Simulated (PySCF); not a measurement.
An unknown is described by computed data only.

Formula: C6H7FOS.

- 13C NMR: chemical shifts (computed TMS as zero) by class: 208.8 (1 C), 153.9 (1 C), 81.6 (1 C), 49.4 (1 C), 28.9 (1 C), 27.5 (1 C) ppm [GIAO PBE0/pcSseg-1]
- Rotational structure: rotational constants A, B, C: 1.810, 1.057, 0.793 GHz [GFN2-xTB]
- UV, first state: lowest singlet excitation: 4.09 eV (303 nm, f = 0.002) [TDDFT PBE0/def2-SVPD]
- 1H NMR: chemical shifts (computed TMS as zero) by class: 3.31 (2 H), 2.39 (3 H), 2.29 (2 H) ppm [GIAO PBE0/pcSseg-1]
- Polarisability: 93.0 au [PBE0/def2-SVPD]
- NMR, other nuclei: isotropic shieldings of nuclei other than C and H, by class: -371 (1 O), 330 (1 F), 468 (1 S) ppm [GIAO PBE0/pcSseg-1]
- Dipole: 2.87 D [PBE0/def2-SVPD]
- Triplet: lowest triplet excitation (Tamm–Dancoff): 3.62 eV [TDA PBE0/def2-SVPD]
- UV, strongest line: among the 8 lowest singlet transitions: S5 at 5.99 eV (207 nm, f = 0.180) [TDDFT PBE0/def2-SVPD]

The electronic properties come from PySCF, for the isolated species, density fitting. Levels stand in brackets. Geometry: GFN2-xTB, one conformer, isolated molecule. GFN2-xTB frequencies show an imaginary mode (24i cm⁻¹), so this geometry is no minimum at that level. NMR values are class means; diastereotopic atoms form classes of their own.

Problem. Propose a structure and show how it fits.

Solution. Numbering: `[CH3:1][C:2](=[O:3])[CH2:4][S:5][C:6]1=[C:7]([F:8])[CH2:9]1`. Its formula, C6H7FOS, gives 3 degrees of unsaturation: 1 ring and 2 π bonds in the structure found. 6 carbons fall into 6 classes; from least to most shielded: ketone carbonyl carbon [C2] (208.8 ppm), vinylic C–F carbon [C7] (153.9 ppm), fully substituted alkene carbon [C6] (81.6 ppm), chain sp3 carbon bound to sulfur [C4] (49.4 ppm), methyl carbon next to a carbonyl [C1] (28.9 ppm), allylic carbon [C9] (27.5 ppm). Hydrogen classes from least to most shielded: 2 H on an sp3 carbon bound to sulfur, C4 (3.31 ppm), 3 H on a methyl carbon next to a carbonyl, C1 (2.39 ppm, a mean of values up to 1.2 ppm apart in this geometry), 2 H on an allylic carbon, C9 (2.29 ppm). The other shieldings belong to: -371 ppm, ketone oxygen [O3]; 330 ppm, vinyl fluorine [F8]; 468 ppm, sulfide sulfur [S5]. S1 is mainly HOMO→LUMO (weight 0.73); the largest Löwdin shares of the orbital it empties are 0.33 on the sulfide sulfur, 0.19 on the vinylic C–F carbon, 0.16 on the fully substituted alkene carbon and 0.07 on the allylic carbon, of the orbital it fills 0.33 on the ketone carbonyl carbon, 0.31 on the ketone oxygen, 0.11 on the sulfide sulfur and 0.08 on the sp3 carbon bound to sulfur. The optimised geometry has point group C1 and is an asymmetric top. Structure: `CC(=O)CSC1CC=1F`. Computed isomers that give other values at the same levels: `O=[S@]1C[C@@H](C#CCF)C1` (13C chemical shifts (computed TMS as zero) by class: 100.7 (1 C), 85.8 (1 C), 73.5 (1 C), 64.8 (2 C), 17.2 (1 C) ppm). The assignments are read from this structure; whether some other isomer fits the data as well wasn't checked.

Shape of the structure used: `[CH3:1][C:2](=[O:3])[CH2:4][S:5][C:6]1=[C:7]([F:8])[CH2:9]1`: C1–C2–C4–S5 48°, C2–C4–S5–C6 69°, C4–S5–C6–C7 6°.

Wall-clock times with 16 atoms in the input: PBE0/pcSseg-1 NMR shielding (2 runs), 29 to 30 s each; TDDFT PBE0/def2-SVPD, 63 s. They ran on one thread of Arm Neoverse V1 or Arm Neoverse V2. The times give a sense of scale, and aren't a controlled comparison. The hosts were shared with other jobs.
